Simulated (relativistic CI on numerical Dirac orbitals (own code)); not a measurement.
**Line list: Forbidden lines, Cf9+**

Method of calculation: Dirac-Coulomb-Breit CI, KLI orbitals optimised for each configuration, model QED (radiative potential, 1s self-energy scaled to tabulated hydrogen-like ionisation energies), unscaled Slater integrals (own radial code, finite nucleus).

Configurations in the expansion (outside the closed core [Xe] 4f14 5d10 6s2): 5f⁷6p², 5f⁹, 5f⁸6d, 5f⁸7s. The list is cut by size and lacks configurations that can hold low levels.

```csv
λ vac (Å),Lower,Upper,Type,A (s⁻¹),gf,Branching (%)
1635.3,5f⁷6p² ¹⁰P°7/2 [1],5f⁷6p² ⁶G°7/2 [27],M1,3.01e+01,9.67e-08,10.1
1912.3,5f⁷6p² ¹⁰P°7/2 [1],5f⁷6p² ⁶D°5/2 [16],M1,1.40e+02,4.62e-07,76.9
2108.3,5f⁷6p² ¹⁰P°7/2 [1],5f⁷6p² ⁶D°7/2 [12],M1,1.66e+02,8.83e-07,80.2
2298.6,5f⁷6p² ¹⁰P°7/2 [1],5f⁷6p² ⁶D°9/2 [10],M1,4.46e+01,3.54e-07,55.4
2846.3,5f⁷6p² ¹⁰P°7/2 [1],5f⁷6p² ⁶I°7/2 [4],M1,7.96e+01,7.74e-07,62.9
2980.7,5f⁷6p² ¹⁰P°7/2 [1],5f⁷6p² ⁶D°5/2 [3],M1,2.84e+02,2.27e-06,96.9
3755.5,5f⁷6p² ¹⁰P°7/2 [1],5f⁷6p² ⁴D°7/2 [2],M1,1.87e+02,3.17e-06,100.0
3843.4,5f⁷6p² ⁶I°7/2 [4],5f⁷6p² ⁶G°7/2 [27],M1,6.85e+01,1.21e-06,22.9
4095.7,5f⁷6p² ⁴D°7/2 [2],5f⁷6p² ⁶I°7/2 [14],M1,5.15e+01,1.04e-06,17.3
4145.7,5f⁷6p² ⁶I°9/2 [5],5f⁷6p² ⁶G°7/2 [27],M1,1.06e+02,2.19e-06,35.5
4262.3,5f⁷6p² ⁴D°7/2 [2],5f⁷6p² ⁶G°5/2 [13],M1,1.15e+02,1.88e-06,45.0
4517.9,5f⁷6p² ⁶I°9/2 [5],5f⁷6p² ⁴G°11/2 [23],M1,4.52e+01,1.66e-06,57.5
5139.2,5f⁷6p² ⁶D°5/2 [3],5f⁷6p² ⁶D°3/2 [18],M1,1.02e+02,1.61e-06,74.0
5664.5,5f⁷6p² ⁶I°11/2 [8],5f⁷6p² ⁴H°13/2 [24],M1,3.41e+01,2.30e-06,47.5
5870.3,5f⁷6p² ⁶D°9/2 [10],5f⁷6p² ⁴G°9/2 [25],M1,9.65e+01,4.99e-06,50.9
6046.0,5f⁷6p² ⁶D°5/2 [3],5f⁷6p² ⁶G°5/2 [13],M1,1.07e+02,3.50e-06,41.6
6285.1,5f⁷6p² ⁶I°7/2 [4],5f⁷6p² ⁶I°7/2 [14],M1,2.07e+02,9.82e-06,69.5
6396.5,5f⁷6p² ⁶I°17/2 [7],5f⁷6p² ⁴N°17/2 [21],M1,7.73e+01,8.54e-06,91.7
9612.9,5f⁷6p² ⁴D°7/2 [2],5f⁷6p² ⁶I°9/2 [5],M1,3.01e+01,4.17e-06,64.7
11757.2,5f⁷6p² ⁴D°7/2 [2],5f⁷6p² ⁶I°7/2 [4],M1,4.70e+01,7.79e-06,37.1
```

Terms are leading LS components. Brackets give the number of a level in order of energy, since labels repeat. The list gives strong lines, with weight on those to low levels, among the lowest 400 of 8223 levels, so that lines to higher ones, which can be the strongest, are missing. Levels whose partners in the same complex of configurations lie outside the list can be far off, and so can their lines. Rates are taken at the computed energies, electric ones in the length gauge.

At this charge energies of transitions that change n are usually good to better than 1 %, and those within a shell (Δn = 0) to a few per cent. Terms inside the open d or f shell come out 10 to 20 % too wide with unscaled integrals. Levels and lines within the n = 5 or 6 shells can be off by up to 10 % or somewhat more, and those that change n by about 2 %, since core polarisation is missing.

LS names give the leading component of a level, which can be under half, so a name can repeat, a term be missing and a line seem to break the LS rules.

Timing: the run behind this took 25 s of wall time on one thread (processor not recorded).
